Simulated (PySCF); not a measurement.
## A survey of $^{29}$Si NMR shifts

- shieldings: GIAO PBE0/pcSseg-1
- structure optimised with GFN2-xTB
- run in PySCF
- rapidly exchanging positions averaged, single conformer, gas phase, no relativistic terms

Shieldings were converted by a linear fit to measured shifts: $^{29}$Si: δ = 279.94 − 0.822σ (rms 8.9 ppm, 72 shifts, 25.8 ppm with the 6 outliers that the fit left out vs TMS, solution or neat liquid). A few per cent of atoms miss by over 2 rms, more outside the fitted compound classes.

Task: Give the $^{29}$Si shifts of `C[Si@@H]1C[C@H]1[SiH](O)O`, `[SiH3]OC[SiH]1COC1`, `C#C/C=C/S[Si@H](Cl)C#C`, `C=C[C@@H]1C[Si@@H](P)[C@H]1F`, `CO[C@H]1CO[SiH2][SiH2]1`, `C[C@@H]1C=C(F)[Si@H](P)C1`.

Result: 
| compound | environment | δ (ppm) |
| --- | --- | --- |
| [CH3:1][Si@@H:2]1[CH2:3][C@H:4]1[SiH:5]([OH:6])[OH:7] | Si5: silicon bonded to C, 2 O, H | -22.4 |
| [CH3:1][Si@@H:2]1[CH2:3][C@H:4]1[SiH:5]([OH:6])[OH:7] | Si2: silicon bonded to 3 C, H, in a 3-membered ring | -107.9 |
| [SiH3:1][O:2][CH2:3][SiH:4]1[CH2:5][O:6][CH2:7]1 | Si4: silicon bonded to 3 C, H, in a 4-membered ring | -7.3 |
| [SiH3:1][O:2][CH2:3][SiH:4]1[CH2:5][O:6][CH2:7]1 | Si1: silicon bonded to O, 3 H | -32.3 |
| C#C/C=C/S[Si@H](Cl)C#C | silicon bonded to C, Cl, S, H | -23.0 |
| C=C[C@@H]1C[Si@@H](P)[C@H]1F | silicon bonded to 2 C, P, H, in a 4-membered ring | -18.2 |
| [CH3:1][O:2][C@H:3]1[CH2:4][O:5][SiH2:6][SiH2:7]1 | Si6: silicon bonded to O, Si, 2 H, in a 5-membered ring | -25.4 |
| [CH3:1][O:2][C@H:3]1[CH2:4][O:5][SiH2:6][SiH2:7]1 | Si7: silicon bonded to C, Si, 2 H, in a 5-membered ring | -64.3 |
| C[C@@H]1C=C(F)[Si@H](P)C1 | silicon bonded to 2 C, P, H, in a 5-membered ring | -27.6 |

Timing: 6 timed runs behind this (PBE0/pcSseg-1 NMR shielding; inputs of 14 to 18 atoms) took 32 to 95 s of wall time each (median 49 s), on one thread of various Arm Neoverse and Intel Xeon processors. The hosts were shared with other jobs, which can slow a run.
